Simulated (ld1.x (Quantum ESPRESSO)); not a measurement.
**Building the ultrasoft potential for Pb (Z = 82) (BLYP, scalar-relativistic).**

* Element: lead
* Generator: ld1.x (Quantum ESPRESSO) 7.5
* Type: ultrasoft
* Functional: BLYP
* Relativity: scalar-relativistic
* Frozen core: [Xe] 4f14
* Valence charge: 14
* Reference configuration: 5d10 6s2 6p0 (charge +2)
* Partial waves: 6s (bound): rcut 1.80, rcutus 2.15 bohr; 6s channel at -0.45 Ry: rcut 1.80, rcutus 2.15 bohr; 6p (bound, empty): rcut 1.65, rcutus 1.95 bohr; 6p channel at 0.75 Ry: rcut 1.65, rcutus 1.95 bohr; 5d (bound): rcut 1.35, rcutus 1.85 bohr; 5d channel at -1.75 Ry: rcut 1.35, rcutus 1.85 bohr
* Local potential: all-electron potential smoothed inside 1.60 bohr (lloc = -1)
* Core correction: a·sin(br)/r model core inside 1.15 bohr
* Augmentation charge: PSQ, radius 1.35 bohr

Q: Does the generator finish with these settings?

A: No. ld1.x (Quantum ESPRESSO) 7.5 stopped with "chargeps: negative rho": the spherical valence density built from the smooth waves and the augmentation charge turned negative at some radius.

Run time: the calculation behind this lasted 0.22 s of wall time on one thread (processor not recorded).
